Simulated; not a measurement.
Reactions of C$_{2}$H$_{10}$OSi$_{2}$ (`CO[SiH2]C[SiH3]`).

Calculated with an electronic-structure code (gas phase, PBE0-D4/def2-TZVP geometries, no zero-point term in ΔE). CCSD(T)/CBS is the MP2 limit (def2-TZVPP, def2-QZVPP) plus CCSD(T) − MP2 in def2-TZVPP, frozen cores. This one scheme is used for every species. DFT in def2-TZVPP. Elements past krypton have def2 core potentials. For Se, Te outer-core shells are correlated without core-valence functions, which leaves a few kJ/mol of doubt a bond. Scalar relativity is left out up to krypton. One conformer a species, not always the lowest.

```csv
reaction,CCSD(T)/CBS(def2) (eV)
`CO[SiH2]C[SiH3]` + H₂Te → `[SiH3]C[SiH2][TeH]` + CH₃OH,0.29
`CO[SiH2]C[SiH3]` + `CB(O)F` → `CB(F)O[SiH3]` + `CO[SiH2]C`,?
`CO[SiH2]C[SiH3]` → `CO[SiH](C)[SiH3]`,?
`CO[SiH2]C[SiH3]` + `O[SiH]([SiH3])[SeH]` → `[SiH3]C[SiH2][SeH]` + `CO[SiH](O)[SiH3]`,-0.07
`CO[SiH2]C[SiH3]` + NH₃ → `NC[SiH3]` + `CO[SiH3]`,1.16
`CO[SiH2]C[SiH3]` + `NB(F)F` → `FB(F)N[SiH3]` + `CO[SiH2]C`,-0.39
`CO[SiH2]C[SiH3]` + `C=C=CCCl` → `C=C=C([SiH3])CCl` + `CO[SiH2]C`,-0.04
```

Task: Fill in the missing values. (An estimate is asked.)

Result: Computed: `CO[SiH2]C[SiH3]` + `CB(O)F` → `CB(F)O[SiH3]` + `CO[SiH2]C`: -0.82 eV; `CO[SiH2]C[SiH3]` → `CO[SiH](C)[SiH3]`: +0.11 eV.

Largest T1 diagnostic: 0.012, for `CO[SiH](O)[SiH3]`.

Wall-clock times of runs on species here: PBE0-D4/def2-TZVP vibrational analysis (12 runs), 1.5 s to 4.1 min each. They ran on 2 to 4 threads of various AMD EPYC, Arm Neoverse and Intel Xeon processors (where recorded). Some shared hosts; development build.
